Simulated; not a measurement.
All-electron atom: Br2+ in [Ar] 3d10 4s2 4p3 (the NIST ground configuration). Method: non-relativistic Kohn-Sham, XLYP, spin-polarised, spherical densities, point nucleus; open shells are filled with parallel spins first; computed with a radial shooting solver on a logarithmic mesh with Libxc functionals.

Unscreened Slater integrals over Kohn-Sham orbitals (cm^-1). They are taken over the spin-up orbitals.

\begin{tabular}{lr}
integral & value \\ \hline
F0(4p,4p) & 106980 \\
F2(4p,4p) & 56582 \\
F0(4p,4s) & 113850 \\
G1(4p,4s) & 76813 \\
F0(4p,3d) & 138640 \\
F2(4p,3d) & 29313 \\
G1(4p,3d) & 9955.2 \\
G3(4p,3d) & 9179.7 \\
F0(4p,3p) & 139030 \\
F2(4p,3p) & 28187 \\
G0(4p,3p) & 7043.2 \\
G2(4p,3p) & 8193.6 \\
F0(4s,4s) & 122490 \\
F0(4s,3d) & 155990 \\
G2(4s,3d) & 13242 \\
F0(4s,3p) & 156530 \\
G1(4s,3p) & 10773 \\
F0(3d,3d) & 342680 \\
F2(3d,3d) & 163860 \\
F4(3d,3d) & 103040 \\
F0(3d,3p) & 343710 \\
F2(3d,3p) & 164810 \\
G1(3d,3p) & 198610 \\
G3(3d,3p) & 123300 \\
F0(3p,3p) & 348270 \\
F2(3p,3p) & 174760 \\
\end{tabular}

Derived for the open shells (J is the average intra-shell exchange parameter used in DFT+U). 4p: J = F2/5 = 11320 cm^-1.

Time and hardware: the calculation behind this took 0.21 s on one thread (processor not recorded).
